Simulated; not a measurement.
Md I, 101 electrons, occupied as [Rn] 5f12 6d1 7s1 7p1 (not the ground configuration).

All-electron calculation, Dirac Kohn-Sham, PBE, spin-unpolarised, spherical densities, finite nucleus; open shells are shared between the two j in proportion to 2j + 1; Fermi nuclear charge, rms radius 5.89 fm (estimated from 0.836 A^(1/3) + 0.57 fm). Program: a radial shooting solver on a logarithmic mesh with Libxc functionals.

Energy parts (eV):
| part | energy |
|---|---|
| total | -974460.18 |
| kinetic | 1263245.50 |
| electron-nucleus | -2580207.73 |
| Hartree | 358056.00 |
| exchange-correlation | -15553.95 |

Orbitals (lengths in bohr, moments of r in powers of bohr; r(90%) holds 90 % of the orbital's charge):
orbital      occ.  eigenvalue (eV)  r(90%)   <1/r>       <r^4>
1s1/2           2        -145771.1  0.0221   146.4   1.174e-07
2s1/2           2        -28247.35  0.0777   37.89  0.00001510
2p1/2           2        -27374.17  0.0666   37.99   8.324e-06
2p3/2           4        -21215.96  0.0819   25.42  0.00001881
3s1/2           2        -7339.322   0.189   13.61   0.0005366
3p1/2           2        -6929.046   0.181   13.55   0.0004450
3p3/2           4        -5475.873   0.209   10.21   0.0008031
3d3/2           4        -4830.119   0.186   10.11   0.0004956
3d5/2           6        -4553.116   0.194   9.509   0.0005824
4s1/2           2        -1970.456   0.393   5.839     0.01041
4p1/2           2        -1778.000   0.393   5.737     0.01031
4p3/2           4        -1381.749   0.448   4.593     0.01736
4d3/2           4        -1078.130   0.449   4.421     0.01725
4d5/2           6        -1008.188   0.464   4.209     0.01976
4f5/2           6        -608.1131   0.456   3.974     0.01815
4f7/2           8        -588.5669   0.463   3.894     0.01935
5s1/2           2        -458.8472   0.785   2.656      0.1678
5p1/2           2        -378.6080   0.813   2.546      0.1924
5p3/2           4        -275.0566   0.929   2.106      0.3283
5d3/2           4        -157.5400    1.03   1.888      0.4990
5d5/2           6        -142.2401    1.07   1.802      0.5830
6s1/2           2         -67.3820    1.74   1.108       4.018
6p1/2           2         -43.1016    1.95  0.9864       6.407
6p3/2           4         -26.8028    2.37  0.7923       13.89
5f5/2     5.14286         -13.1200    1.64   1.296       3.623
5f7/2     6.85714         -10.8681    1.71   1.255       4.383
7s1/2           1          -5.9940    5.15  0.3601       301.6
6d3/2         0.4          -3.1864    4.60  0.4640       205.6
7p1/2    0.333333          -2.5377    7.01  0.2680        1041
6d5/2         0.6          -2.4805    5.14  0.4205       319.6
7p3/2    0.666667          -1.6298    8.64  0.2160        2381

The highest occupied level is 7p3/2 at -1.630 eV. The density falls to 0.001 e/bohr^3 at r = 5.28 bohr. The electron density at the nucleus is 1.328e+07 e/bohr^3.

Run time: the calculation behind this took 0.23 s (wall time) on one thread of Arm Neoverse V2. The host was shared with other jobs.
